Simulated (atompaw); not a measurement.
## Mn (Z = 25): PAW (atompaw) pseudisation with LDA (PW92), scalar-relativistic reference atom.

The input file (atompaw 4.2.0.5):

```
Mn 25
LDA-PW scalarrelativistic loggrid 1500 logderivrange -8 5 326
4 4 3 0 0 0
4 0 1
4 1 0
3 2 6
0 0 0
c
c
v
v
c
v
v
v
2
1.95 1.60 1.80 1.15
n
n
y
0.6
n
custom rrkj gramschmidtortho sinc
3 -0.5 ultrasoft
1.20
1.70
0.95
1.95
1.95
1.95
PWSCFOUT
UPFDX 0.0125d0 UPFXMIN -7.d0 UPFZMESH 25.d0
END
```

Command:

```bash
atompaw < Mn.input > Mn.log
```

Output (summary file):

```
Completed calculations for Mn (AE)

 Exchange-correlation type: LDA, Perdew-Wang correlation

 Radial integration grid is logarithmic
 r0 =   3.3078265E-04 h =   8.2695663E-03   n =      1500 rmax =   8.0000000E+01

 Scalar relativistic calculation

 AEatom converged in  37 iterations
   nz     =  25.00
   delta  =       2.840889410148E-17

 All Electron Orbital energies:
  n  l      occupancy      energy
  1  0      2.0000000E+00 -4.7115643E+02
  2  0      2.0000000E+00 -5.4199433E+01
  3  0      2.0000000E+00 -5.9650573E+00
  4  0      1.0000000E+00 -3.1847611E-01
  2  1      6.0000000E+00 -4.5939736E+01
  3  1      6.0000000E+00 -3.7025522E+00
  4  1      0.0000000E+00 -7.4986254E-02
  3  2      6.0000000E+00 -2.6507411E-01

 Total energy
   Total                    :    -2312.31304407883272

 ---
 Completed calculations for Mn (SC)

 Exchange-correlation type: LDA, Perdew-Wang correlation

 Radial integration grid is logarithmic
 r0 =   3.3078265E-04 h =   8.2695663E-03   n =      1500 rmax =   8.0000000E+01

 Scalar relativistic calculation

 SCatom converged in   1 iterations
   nz     =  25.00
   delta  =       2.195066563008E-17

 Valence Electron Orbital energies:
  n  l      occupancy      energy
   3  0      2.0000000E+00 -5.9650573E+00
   4  0      1.0000000E+00 -3.1847611E-01
   3  1      6.0000000E+00 -3.7025522E+00
   4  1      0.0000000E+00 -7.4986257E-02
   3  2      6.0000000E+00 -2.6507411E-01

 Total energy
   Total                    :    -2312.31304408101323
   Valence                  :     -281.48902827513706

 PAW parameters:
       lmax =            2
         rc =    1.9519445345143527
        irc =         1051
   rc_shape =    1.6005051193834015
    rc_vloc =    1.8119196852640607
    rc_core =    1.1591970108947902
   Vloc: Non norm-conserving form with l= 3;e=  -5.0000E-01
   Projector type: RRKJ pseudization + Gram-Schmidt ortho.
   Sinc^2 compensation charge shape zeroed at   1.6005E+00

 Number of basis functions     6
 No.   n  nodes  l      Energy         Cp coeff         Occ
  1    3    2    0   -0.5965057E+01  0.1000000E+01  0.2000000E+01
  2    4    3    0   -0.3184761E+00 -0.1537401E+02  0.1000000E+01
  3    3    1    1   -0.3702552E+01  0.1000000E+01  0.6000000E+01
  4    4    2    1   -0.7498626E-01  0.1072896E+01  0.0000000E+00
  5    3    0    2   -0.2650741E+00  0.1000000E+01  0.6000000E+01
  6  999    1    2    0.6000000E+00  0.3620802E+00  0.0000000E+00

 Eigenvalues of overlap operator (in the basis of projectors):
    1        7.33527645E-02
    2        1.53965893E-01
    3        5.01225745E-01
    4        9.16847345E+00
    5        2.82753027E+02
    6        2.24568023E+03

 Orbital leakage outside PAW augmentation regions
   orb  is_core?  %out_of_sphere
   1 0    T           0.00
   2 0    T           0.00
   3 0    F           0.59
   4 0    F          87.19
   2 1    T           0.00
   3 1    F           1.59
   4 1    F          96.72
   3 2    F          19.46

 Summary of PAW energies
   Total valence energy     :   -281.49794003850661
   Smooth energy            :     65.69703640298994
   One center               :   -347.19497644149652
   Smooth kinetic           :     73.28024507426059
   Vloc energy              :      4.20280793818603
   Smooth exch-corr         :    -20.20101569866387
   One-center xc            :    -79.61347294854571
```

The run took about 4 s on one core of a shared server CPU.
